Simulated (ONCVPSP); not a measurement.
**Before and after: ONCV potential for At (Z = 85)**

ONCVPSP 4.0.1 input, shortened (lines: element, Z, core and valence counts, functional; n l f; lmax; l rc ep ncon nbas qcut; lloc lpopt rc5 dvloc0; l nproj debl; icmod fcfact rcfact), PBEsol, scalar-relativistic:

```
  At 85.00   12    3  -116133      upf
    1    0    2.00
    2    0    2.00
    2    1    6.00
    3    0    2.00
    3    1    6.00
    3    2   10.00
    4    0    2.00
    4    1    6.00
    4    2   10.00
    4    3   14.00
    5    0    2.00
    5    1    6.00
    5    2   10.00
    6    0    1.75
    6    1    5.25
    2
    0    1.80    0.00    3    8    2.80
    1    1.75    0.00    4    8    3.80
    2    1.20    0.00    4    8    6.70
    4    5    0.95    4.00
    0    2    1.20
    1    2    0.70
    2    1    2.10
    0    0.00    0.00
```

Change: all radii scaled by about 1.17 (s 2.12, p 2.06, d 1.40 bohr); local potential polynomial inside 1.12 bohr (lpopt 5, dvloc0 4 Ha).

Cutoffs: the cutoffs (Ha) at which the residual kinetic energy of the hardest occupied pseudo-wave falls to 1 and 0.1 mHa per electron; they do not see the model core or the augmentation charge, which bear on the density cutoff. Errors are all-electron minus pseudo energies relative to the spin-unpolarised reference configuration.

Q: Predict the effect on cutoff, ghosts and configuration errors.

A: The potential gets neither clearly harder nor softer (56 Ha and 138 Ha → 65 Ha and 116 Ha); both files keep a bound ghost (p, s); of the 4 tests that both files solve, the error grows in 2 and shrinks in 1 by more than 15 % and 0.3 meV (median size 14.9 → 18.1 meV).

| quantity | base | changed |
| --- | --- | --- |
| cutoff, loose | 56 Ha | 65 Ha |
| cutoff, tight | 138 Ha | 116 Ha |
| loose cutoff by channel | s 56 Ha, p 35 Ha, d 47 Ha | s 37 Ha, p 7.3 Ha, d 65 Ha |
| bound ghosts | s, p | s, p |
| GHOST(+) flags under 300 eV | s at 108.1 eV | none |
| error for 5d10 6s2 6p5, meV [ΔE -3.20 eV] | -2.0 | -3.8 |
| error for 5d10 6s2 6p4, meV [ΔE 7.32 eV] | -8.6 | -12 |
| error for 5d10 6s2 6p3, meV [ΔE 26.08 eV] | -21 | -24 |
| error for 5d9 6s2 6p6, meV [ΔE 31.51 eV] | -173 | -98 |

 A true bound ghost makes a file unfit for plane-wave use even where its test errors are small: the radial tests pick states by their node count and pass the ghost by.

Two timed runs behind this took 4.6 s of wall time each, on one thread (processor not recorded).
